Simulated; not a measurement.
Ir2(CO)8 bridged (Ir2C8O8), 18 atoms. Hardware: 2 threads of AMD EPYC 7R13 on a shared host and a share (18 GiB) of an NVIDIA H100 80GB HBM3.

In the def2 sets Ir takes a core potential; there is no spin–orbit coupling. Correlated methods freeze 16 core orbitals; core or outer-core shells of Ir are correlated, in sets that lack core-valence functions. Single mean-field runs in def2-TZVP are fitted with def2-universal-jkfit.

Problem. How many basis functions does each of these runs have, and roughly what does it cost? PBE-D4/def2-SVP, charge 0 singlet, energy, from earlier orbitals; MP2/def2-TZVP, charge 0 singlet, energy, from earlier orbitals; PBE0-D4/def2-TZVP, charge 0 singlet, energy, from earlier orbitals; CCSD(T)/def2-SVP, charge 0 singlet, energy, from earlier orbitals; PBE-D4/def2-SVP, charge 0 singlet, energy with a search over starts; r2SCAN-D4/def2-TZVP, charge 0 singlet, energy, from earlier orbitals; BHLYP-D4/def2-TZVP, charge 0 singlet, energy, from earlier orbitals; PBE0-D4/def2-SVP, charge 0 singlet, energy, from earlier orbitals; PBE-D4/def2-TZVP, charge 0 singlet, energy and forces, from earlier orbitals; PBE-D4/def2-SVP, charge 0 singlet, relaxation, 13 steps.

Solution. Other jobs shared the machine, so times can vary by a factor of up to 3.

| run | functions | fitting or Cholesky vectors | wall time | peak host memory (GiB) |
| --- | --- | --- | --- | --- |
| PBE0-D4/def2-SVP, charge 0 singlet, energy, from earlier orbitals | 288 | 3122 | 2.7 s | 0.93 |
| PBE-D4/def2-SVP, charge 0 singlet, energy, from earlier orbitals | 288 | 2996 | 3.6 s | 0.91 |
| PBE0-D4/def2-TZVP, charge 0 singlet, energy, from earlier orbitals | 576 | 1670 | 3.8 s | 0.97 |
| BHLYP-D4/def2-TZVP, charge 0 singlet, energy, from earlier orbitals | 576 | 1670 | 3.8 s | 0.97 |
| PBE-D4/def2-TZVP, charge 0 singlet, energy and forces, from earlier orbitals | 576 | 1670 | 4.3 s | 0.97 |
| MP2/def2-TZVP, charge 0 singlet, energy, from earlier orbitals | 576 | 3994 | 4.4 s | 1.1 |
| PBE-D4/def2-SVP, charge 0 singlet, energy with a search over starts | 288 | 2996 | 4.5 s | 0.91 |
| r2SCAN-D4/def2-TZVP, charge 0 singlet, energy, from earlier orbitals | 576 | 1670 | 4.6 s | 1 |
| CCSD(T)/def2-SVP, charge 0 singlet, energy, from earlier orbitals | 288 | 2816 | 32 s | 2.6 |
| PBE-D4/def2-SVP, charge 0 singlet, relaxation, 13 steps | 288 | 2996 | 32 s | 0.91 |
